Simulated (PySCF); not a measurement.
Start geometry of `C1C[Se]C1` from GFN2-xTB (Å):
```
atom  x, y, z in Å
C1    -0.0768    0.5775   -0.4101
C2     1.1941   -0.1611    0.0185
Se3    0.1971   -1.6287    0.9077
C4    -1.1294   -0.2842    0.2933
H5    -0.0918    1.6167   -0.0808
H6    -0.2036    0.5638   -1.4922
H7     1.8134   -0.5266   -0.7978
H8     1.8086    0.3783    0.7365
H9    -1.6138    0.1974    1.1407
H10   -1.8800   -0.7237   -0.3607
```

What comes out of this run: PBE0-D3(BJ)/def2-SVP geometry optimisation, gas phase (PySCF 2.14.0)?

```
atom  x, y, z in Å
C1    -0.0948    0.5368   -0.4640
C2     1.1960   -0.1176    0.0422
Se3    0.2070   -1.7337    0.6103
C4    -1.1153   -0.2905    0.3263
H5    -0.1573    1.6270   -0.3086
H6    -0.2128    0.3441   -1.5409
H7     1.9801   -0.3002   -0.7048
H8     1.6327    0.3848    0.9175
H9    -1.3972    0.1582    1.2898
H10   -2.0208   -0.5995   -0.2129
```

The energy falls by 4.5 kJ/mol over 11 energy and gradient evaluations, the largest force component goes from 0.0085 to 4.1e-05 Eh/bohr, and the atoms move by 0.220 Å rms after alignment. The bond that changes most is C1–H5 (four-membered-ring carbon to methylene hydrogen), which lengthens by 0.013 Å. Bonds longer at the end by more than 0.005 Å: 6 of 10; shorter: 2. Among the angles that change most is Se3–C4–H10, from 111.9° to 114.6°. Among the dihedrals that turn most is H5–C1–C4–H9, from -11° to -31°. Rotational constants go from 9950, 4127, 3091 to 9762, 4225, 3174 MHz. The orientation of the end geometry is arbitrary; only internal coordinates are fixed.

The run used 104 basis functions and 66 SCF cycles in all. The run took 68 s wall on Arm Neoverse N1, one thread, shared host.

Whether it is a minimum is left open (no frequencies).
